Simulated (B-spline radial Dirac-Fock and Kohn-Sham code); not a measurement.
# Electron momentum distribution of Fr⁸⁰⁺: Compton profiles

System: francium as Fr⁸⁰⁺, configuration [He] 2s2 2p3.

Calculated with a B-spline atomic structure program, using the impulse approximation on relativistic Hartree-Fock (Dirac-Fock) wave functions, averaged over the configuration. pz is in atomic units of momentum; subshell profiles are per electron, for a selection of subshells; open shells are spread over both j values by their weights.

```
 pz   J total   J 2s1/2   J 2p1/2   J 2p3/2
  0    0.1165    0.0279    0.0135    0.0156
1.2    0.1163    0.0278    0.0135    0.0156
1.4    0.1162    0.0277    0.0135    0.0156
1.6    0.1161    0.0277    0.0135    0.0156
1.8    0.1159    0.0276    0.0135    0.0156
  2    0.1158    0.0275    0.0135    0.0156
2.5    0.1154    0.0273    0.0135    0.0156
  3    0.1149    0.0271    0.0135    0.0156
  4    0.1136    0.0265    0.0135    0.0156
  5    0.1120    0.0257    0.0135    0.0155
  7    0.1079    0.0238    0.0134    0.0155
 10   0.09981    0.0203    0.0133    0.0152
 15   0.08337    0.0138    0.0126    0.0141
 20   0.06640   0.00821    0.0114    0.0122
 30   0.03965   0.00227   0.00785   0.00744
 40   0.02429  0.000853   0.00467   0.00382
 60   0.01107  0.000704   0.00142  0.000865
100  0.003257  0.000308  0.000170  6.12e-05
```

J(0) = 0.1165. The 2s1/2 subshell gives the largest part, 48 %.

Mean momentum ⟨p⟩ by subshell (a.u.): 1s1/2 101, 2s1/2 37.0, 2p1/2 47.9, 2p3/2 40.1.
